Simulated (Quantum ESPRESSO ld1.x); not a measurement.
The numbers below are computed, except where a source is named.
Question: All-electron atom: Fm43+ in [Kr] 4d10 4f11. Level of theory: Dirac Kohn-Sham, LDA (Slater exchange, Hedin-Lundqvist correlation), spin-unpolarised, spherical densities, point nucleus; open shells fill j = l - 1/2 first (ld1.x of Quantum ESPRESSO 7.5). Some entries of the table are withheld. Estimate them.

orbital  occ.  eigenvalue (eV)  <1/r> (bohr^-1)  r(max) (bohr)
1s1/2       2          -144171            144.9         0.0069
2s1/2       2         -29171.3            37.34          0.042
2p1/2       2         -28253.0            37.15          0.030
2p3/2       4         -22396.8            25.12          0.040
3s1/2       2         -8760.95            13.44          0.120
3p1/2       2         -8347.64            13.31          0.111
3p3/2       4         -6959.66            10.11          0.130
3d3/2       4         -6334.99            10.02          0.100
3d5/2       6         -6067.77            9.435          0.104
4s1/2       2         -3450.25            5.901          0.264
4p1/2       2         -3260.31            5.788          0.260
4p3/2       4         -2860.03            4.697          0.295
4d3/2       4         -2568.38            4.550          0.279
4d5/2       6         -2494.75            4.348          0.288
4f5/2       6              (1)            4.146          0.238
4f7/2       5              (2)            4.072          0.241
5s1/2       0         -1793.11            3.056          0.504
5p1/2       0         -1706.16            2.981            (3)
5p3/2       0         -1558.46            2.577            (4)

Answer: 
(1) 4f5/2 eigenvalue (eV): -2118.75
(2) 4f7/2 eigenvalue (eV): -2097.05
(3) 5p1/2 r(max) (bohr): 0.508
(4) 5p3/2 r(max) (bohr): 0.564

Time and hardware: the run behind this took 1.4 s of wall time on one thread (processor not recorded).
